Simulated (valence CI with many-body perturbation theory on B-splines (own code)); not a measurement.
## E1 transitions of Hs⁵⁺

Calculated by configuration interaction combined with many-body perturbation theory (CI+MBPT): three valence electrons over a frozen Dirac-Fock core [Rn] 5f14, radial functions for each j: 9 s, 9 p, 10 d, 8 f, 5 g, 3 h, 1 i, with the one-electron correlation potential Σ1 (screened to all orders), the two-electron term Σ2, the three-electron term Σ3, Breit, model QED; selected single and double excitations, second order for the rest, scaled by the run's own slope (own B-spline code, finite nucleus).

No measured levels were compared; by estimate terms of the open shell hold to 2 to 4 % of their energy, and close levels can change places; different configurations can be misplaced against each other by 1,000 to 8,000 cm⁻¹. Core correlation moves these levels by up to 19000 cm⁻¹, and in measured spectra 5 to 20 % of such shifts remained as error; rates that hang on mixing are uncertain with them.

Lines 201 to 239 of 239 in falling wavelength, among levels below 197910 cm⁻¹, chosen from the strongest by gf and those to the six lowest levels. Wavelengths and rates use the calculated energies, so an error of 2000 cm⁻¹ moves a line at 62.58 nm by 1.3 % and its rate by three times that or more. Electric multipoles are in the length gauge, E1 and E2 with the static RPA response of the core. Weak lines are less certain than strong ones. Lines between different terms over intervals too small for the method are left out, as are lines whose strength nearly cancels. Where a level lies close to another of its J and parity, the split of strength between their lines is uncertain. The highest levels of a list are the least certain.

Levels are named by their leading jj configuration (3d3/2^4 stands for four electrons in 3d with j = 3/2), which in mixed levels can hold well under half, so a name can repeat and another be missing. Letters in brackets count levels of one name in rising energy.

| λ vac (nm) | Upper | Lower | A (s⁻¹) | log gf | Branch % |
| --- | --- | --- | --- | --- | --- |
| 62.58 | (6d3/2 7s 7p1/2) J=3/2 [b] | (6d3/2^2 6d5/2) J=3/2 | 1.60e+07 | -2.42 | 0.3 |
| 61.29 | (6d3/2 7s 7p1/2) J=5/2 | (6d3/2^2 6d5/2) J=5/2 [a] | 9.49e+07 | -1.49 | 1.7 |
| 60.79 | (6d3/2 7s 7p1/2) J=3/2 [b] | (6d3/2^2 6d5/2) J=5/2 [a] | 1.96e+08 | -1.36 | 3.8 |
| 60.05 | (6d3/2 7s 7p1/2) J=3/2 [a] | (6d3/2^3) J=3/2 | 1.16e+07 | -2.60 | 0.6 |
| 59.72 | (6d5/2^2 7p1/2) J=1/2 | (6d3/2^2 6d5/2) J=1/2 | 3.44e+07 | -2.43 | 0.6 |
| 59.72 | (6d3/2^2 7p3/2) J=3/2 [b] | (6d3/2^2 6d5/2) J=1/2 | 5.81e+07 | -1.91 | 0.6 |
| 59.34 | (6d3/2 6d5/2 7p3/2) J=9/2 | (6d3/2^2 6d5/2) J=9/2 | 7.45e+08 | -0.41 | 10.3 |
| 59.25 | (6d3/2 6d5/2 7p3/2) J=7/2 [a] | (6d3/2^2 6d5/2) J=9/2 | 1.24e+08 | -1.28 | 1.7 |
| 59.10 | (6d5/2^2 7p1/2) J=5/2 | (6d3/2^3) J=3/2 | 3.29e+07 | -1.99 | 1.0 |
| 58.82 | (6d5/2 7s 7p1/2) J=5/2 | (6d3/2^2 6d5/2) J=7/2 | 2.06e+07 | -2.19 | 0.6 |
| 58.72 | (6d3/2 6d5/2 7p3/2) J=9/2 | (6d3/2^2 6d5/2) J=7/2 | 2.28e+06 | -2.93 | 0.0 |
| 58.70 | (6d5/2^2 7p1/2) J=1/2 | (6d3/2^2 6d5/2) J=3/2 | 2.19e+08 | -1.65 | 3.9 |
| 58.69 | (6d3/2^2 7p3/2) J=3/2 [b] | (6d3/2^2 6d5/2) J=3/2 | 6.90e+06 | -2.85 | 0.1 |
| 58.63 | (6d3/2 6d5/2 7p3/2) J=7/2 [a] | (6d3/2^2 6d5/2) J=7/2 | 5.98e+08 | -0.61 | 8.1 |
| 58.34 | (6d3/2^2 7p3/2) J=1/2 | (6d3/2^3) J=3/2 | 1.78e+09 | -0.74 | 33.8 |
| 58.19 | (6d3/2 6d5/2 7p3/2) J=3/2 | (6d3/2^2 6d5/2) J=1/2 | 4.60e+07 | -2.03 | 0.6 |
| 58.19 | (6d3/2 6d5/2 7p3/2) J=5/2 | (6d3/2^2 6d5/2) J=7/2 | 1.55e+08 | -1.33 | 1.7 |
| 58.15 | (6d5/2 7s 7p1/2) J=5/2 | (6d3/2^2 6d5/2) J=3/2 | 6.39e+06 | -2.71 | 0.2 |
| 58.04 | (6d5/2^2 7p1/2) J=3/2 | (6d3/2^3) J=3/2 | 4.25e+05 | -4.07 | 0.0 |
| 57.86 | (6d3/2^2 7p3/2) J=3/2 [a] | (6d3/2^3) J=3/2 | 5.10e+06 | -2.99 | 0.1 |
| 57.53 | (6d3/2 6d5/2 7p3/2) J=5/2 | (6d3/2^2 6d5/2) J=3/2 | 2.31e+08 | -1.16 | 2.5 |
| 57.43 | (6d3/2 6d5/2 7p3/2) J=7/2 [b] | (6d3/2^2 6d5/2) J=9/2 | 7.06e+07 | -1.55 | 0.7 |
| 57.43 | (6d3/2^2 7p3/2) J=5/2 | (6d3/2^3) J=3/2 | 1.11e+08 | -1.48 | 1.4 |
| 57.22 | (6d3/2 6d5/2 7p3/2) J=3/2 | (6d3/2^2 6d5/2) J=3/2 | 2.51e+08 | -1.31 | 3.0 |
| 57.12 | (6d3/2^2 7p3/2) J=3/2 [b] | (6d3/2^2 6d5/2) J=5/2 [a] | 1.46e+06 | -3.54 | 0.0 |
| 56.85 | (6d3/2 6d5/2 7p3/2) J=7/2 [b] | (6d3/2^2 6d5/2) J=7/2 | 1.41e+08 | -1.26 | 1.4 |
| 56.61 | (6d5/2 7s 7p1/2) J=5/2 | (6d3/2^2 6d5/2) J=5/2 [a] | 2.10e+06 | -3.22 | 0.1 |
| 56.43 | (6d3/2 6d5/2 7p3/2) J=7/2 [a] | (6d3/2^2 6d5/2) J=5/2 [a] | 3.62e+08 | -0.86 | 4.9 |
| 56.06 | (6d3/2 7s 7p1/2) J=5/2 | (6d3/2^3) J=3/2 | 2.17e+07 | -2.21 | 0.4 |
| 56.02 | (6d3/2 6d5/2 7p3/2) J=5/2 | (6d3/2^2 6d5/2) J=5/2 [a] | 4.61e+07 | -1.89 | 0.5 |
| 55.78 | (6d3/2 7s 7p1/2) J=1/2 | (6d3/2^3) J=3/2 | 4.63e+08 | -1.36 | 4.4 |
| 55.72 | (6d3/2 6d5/2 7p3/2) J=3/2 | (6d3/2^2 6d5/2) J=5/2 [a] | 8.93e+08 | -0.78 | 10.8 |
| 55.64 | (6d3/2 7s 7p1/2) J=3/2 [b] | (6d3/2^3) J=3/2 | 3.18e+07 | -2.23 | 0.6 |
| 54.78 | (6d3/2 6d5/2 7p3/2) J=7/2 [b] | (6d3/2^2 6d5/2) J=5/2 [a] | 4.38e+05 | -3.80 | 0.0 |
| 52.55 | (6d5/2^2 7p1/2) J=1/2 | (6d3/2^3) J=3/2 | 2.39e+06 | -3.70 | 0.0 |
| 52.54 | (6d3/2^2 7p3/2) J=3/2 [b] | (6d3/2^3) J=3/2 | 5.82e+07 | -2.02 | 0.6 |
| 52.11 | (6d5/2 7s 7p1/2) J=5/2 | (6d3/2^3) J=3/2 | 1.83e+07 | -2.35 | 0.5 |
| 51.61 | (6d3/2 6d5/2 7p3/2) J=5/2 | (6d3/2^3) J=3/2 | 1.43e+07 | -2.47 | 0.2 |
| 51.36 | (6d3/2 6d5/2 7p3/2) J=3/2 | (6d3/2^3) J=3/2 | 1.53e+08 | -1.62 | 1.8 |

The calculation behind this took 4.3 min of wall time on one thread of Intel Xeon at 2.3 GHz. The host was shared with other jobs.
